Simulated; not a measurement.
Gas-phase electronic energies from the program, PBE0-D4/def2-TZVP geometries. CBS: MP2 limit from def2 TZ/QZ plus the TZ coupled-cluster correction, frozen cores. Functionals use def2-TZVPP. For Ge, Se outer-core shells are correlated without core-valence functions, which leaves a few kJ/mol of doubt a bond. Scalar relativity is left out up to krypton. One conformer a species, not always the lowest.

`[GeH3][Se][GeH3]` + `CC=N` → `C[C](=N)[GeH3]` + `[GeH3][SeH]`  (formal exchange of groups at a Ge–Se bond)

| level | ΔE (kJ/mol) |
| --- | --- |
| ωB97M-V | 80.8 |
| B2PLYP | 81.0 |
| HF/def2-TZVPP | 92.5 |
| MP2/def2-TZVPP | 82.5 |
| CCSD/def2-TZVPP | 80.2 |
| CCSD(T)/def2-TZVPP | 78.7 |
| HF/def2-QZVPP | 92.3 |
| HF/CBS(def2) | 92.3 |

What does CCSD(T)/CBS give? (Best estimate.)

Computed: +80.5 kJ/mol. The listed levels differ from it by 0.3, 0.5, 12.0, 2.0, -0.3, -1.8, 11.8, 11.8 kJ/mol.

Largest T1 diagnostic among the species: 0.012.

In def2-TZVPP, CCSD(T) changes the Hartree–Fock value by −13.8 kJ/mol (the triples alone add −1.6 kJ/mol) and MP2 changes it by −10.0 kJ/mol. From PBE to PBE0 (25 % exact exchange), in def2-TZVPP and without D4, ΔE moves by +5.6 kJ/mol.

CCSD(T)/CBS has its own doubt, a few kJ/mol and more with outer-core shells, so smaller differences from it don't rank the levels.

Wall-clock times of runs on species here (6 to 11 atoms): PBE0-D4/def2-TZVPP single point (4 runs), 1.1 to 3.2 s each; CCSD(T)/def2-TZVPP single point (4 runs), 12 s to 3.1 min each. They ran on 2 to 4 threads of various Arm Neoverse processors (where recorded). Some hosts were shared with other jobs. The program was a development build.
